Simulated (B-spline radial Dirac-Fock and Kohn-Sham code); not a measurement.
Model: Dirac-Fock (average of configuration) total-energy differences with a finite nucleus, the Breit interaction including its frequency dependence, and self-energy and vacuum-polarisation corrections. Program: an atomic code on a B-spline grid. No correlation.

**Question.** An atom or ion in its tabulated ground configuration has these computed binding energies (the last is its least bound level). Which is it?

```
level  binding energy (eV)
   1s              79076.1
   2s              18986.3
   2p              17646.4
```

**Answer.** Re⁶⁸⁺: Z = 75 with 7 electrons, [He] 2s2 2p3. The hydrogen-like estimate √(E/Ry) = 76.2 for the K level lies 1.2 above Z (screening lowers it, relativity raises it); the outermost level, at 17646.4 eV, fixes the charge.

**Question.** Identify the element and charge state from the binding energies below (tabulated ground configuration; the least bound level is included).

```
level  binding energy (eV)
   1s              68479.7
2p3/2              10958.2
3p1/2               3543.8
3p3/2               3266.7
   4s               1531.3
4p3/2               1347.8
   4d               1168.1
```

**Answer.** Ta²⁹⁺: Z = 73 with 44 electrons, [Kr] 4d8. The hydrogen-like estimate √(E/Ry) = 70.9 for the K level lies 2.1 below Z (screening lowers it, relativity raises it); the outermost level, at 1168.1 eV, fixes the charge.

**Question.** Identify the element and charge state from the binding energies below (tabulated ground configuration; the least bound level is included).

| level | binding energy (eV) |
| --- | --- |
| 1s | 180929.2 |
| 3p1/2 | 12637.9 |
| 3d3/2 | 9647.6 |
| 3d5/2 | 9248.7 |
| 4s | 5911.5 |
| 4p1/2 | 5682.1 |
| 4d5/2 | 4463.8 |

**Answer.** Mt⁶³⁺: Z = 109 with 46 electrons, [Kr] 4d10. The hydrogen-like estimate √(E/Ry) = 115.3 for the K level lies 6.3 above Z (screening lowers it, relativity raises it); the outermost level, at 4463.8 eV, fixes the charge.

**Question.** An atom or ion in its tabulated ground configuration has these computed binding energies (the last is its least bound level). Which is it?

```csv
level,binding energy (eV)
K,41210.2
L1,7313.0
L2,6925.5
M1,2157.9
M2,1994.6
M5,1605.3
"N2,3",831.7
```

**Answer.** Ce²⁴⁺: Z = 58 with 34 electrons, [Ar] 3d10 4s2 4p4. The hydrogen-like estimate √(E/Ry) = 55.0 for the K level lies 3.0 below Z (screening lowers it, relativity raises it); the outermost level, at 831.7 eV, fixes the charge.
